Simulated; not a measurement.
CH8GeOSi can be A, `O[SiH2][CH2][GeH3]`, or B, `CO[SiH2][GeH3]`.

Computed with an electronic-structure code on PBE0-D4/def2-TZVP structures; ΔE is electronic, products minus reactants. CCSD(T)/CBS is the MP2 limit (def2-TZVPP, def2-QZVPP) plus CCSD(T) − MP2 in def2-TZVPP, frozen cores. DFT in def2-TZVPP. B3LYP here is the variant with VWN-RPA as its local correlation; programs differ in this. For Ge outer-core shells are correlated without core-valence functions, which leaves a few kJ/mol of doubt a bond. Scalar relativity is left out up to krypton. Each species was taken in one conformer, which may not be the lowest.

A:

Z-matrix (Å, degrees):
```
Si
C 1 1.852
O 1 1.651 2 107.6
H 1 1.491 2 110.3 3 120.7
H 1 1.491 2 110.3 3 -120.7
Ge 2 1.960 1 114.0 3 -179.9
H 2 1.094 1 109.5 3 -58.7
H 2 1.094 1 109.5 3 58.9
H 3 0.958 1 117.7 2 -179.9
H 6 1.538 2 110.2 1 60.5
H 6 1.538 2 110.3 1 -59.7
H 6 1.538 2 109.9 1 -179.6
```

B:

Z-matrix (Å, degrees):
```
C
O 1 1.408
H 1 1.091 2 108.2
H 1 1.096 2 111.6 3 119.2
H 1 1.096 2 111.6 3 -119.3
Si 2 1.646 1 122.8 3 177.1
Ge 6 2.388 2 112.4 1 62.4
H 6 1.483 2 106.0 1 -176.9
H 6 1.493 2 110.4 1 -58.5
H 7 1.540 6 111.7 2 -61.8
H 7 1.538 6 111.6 2 59.1
H 7 1.539 6 109.8 2 179.0
```

(1) Which isomer does CCSD(T)/CBS put lower? Give the gap. (An estimate is asked.)

(2) Give E(B) − E(A) in kcal/mol with HF/def2-TZVPP, r2SCAN-D4, PBE-D4, CCSD/def2-TZVPP, B3LYP-D4, MP2/def2-TZVPP, B3LYP. (Estimate.)

Largest T1 diagnostic: 0.012.

Results:

(1) The program gave: A, by 20.6 kcal/mol.

(2) The calculation gave: HF/def2-TZVPP 17.8, r2SCAN-D4 18.3, PBE-D4 16.2, CCSD/def2-TZVPP 20.0, B3LYP-D4 16.6, MP2/def2-TZVPP 22.9, B3LYP 16.4. None reverses the order clearly.

From PBE to PBE0 (25 % exact exchange), in def2-TZVPP and without D4, E(B) − E(A) moves by +1.5 kcal/mol. In def2-TZVPP, CCSD(T) changes the Hartree–Fock value by +2.3 kcal/mol (the triples alone add +0.2 kcal/mol) and MP2 changes it by +5.1 kcal/mol.

Wall-clock times of runs on species here (12 atoms): PBE-D4/def2-TZVPP single point (2 runs), 2.4 to 2.8 s each; PBE0-D4/def2-TZVPP single point (2 runs), 3.1 to 3.7 s each; B3LYP-D4/def2-TZVPP single point (2 runs), 4.8 to 6 s each; MP2/def2-QZVPP single point (2 runs), 22 to 29 s each; PBE0-D4/def2-TZVP vibrational analysis, 2.8 min; CCSD(T)/def2-TZVPP single point (2 runs), 2.8 to 3.8 min each. They ran on 4 threads of AMD EPYC 7B13 or Arm Neoverse V1. The hosts were shared with other jobs. The program was a development build.
